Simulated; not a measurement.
The numbers below are computed, except where a source is named.
Species: B+. Configuration: [He] 2s2 (the NIST ground configuration). Level of theory: non-relativistic Kohn-Sham, exchange-only r2SCAN, spin-unpolarised, spherical densities, point nucleus; meta-GGA in the generalised Kohn-Sham scheme (a radial shooting solver on a logarithmic mesh with Libxc functionals).

Unscreened Slater integrals over Kohn-Sham orbitals (hartree).

F0(2s,2s): 0.50333
F0(2s,1s): 0.70462
G0(2s,1s): 0.049738
F0(1s,1s): 2.8833

Timing: the calculation behind this needed 0.04 s of wall time on one thread (processor not recorded).
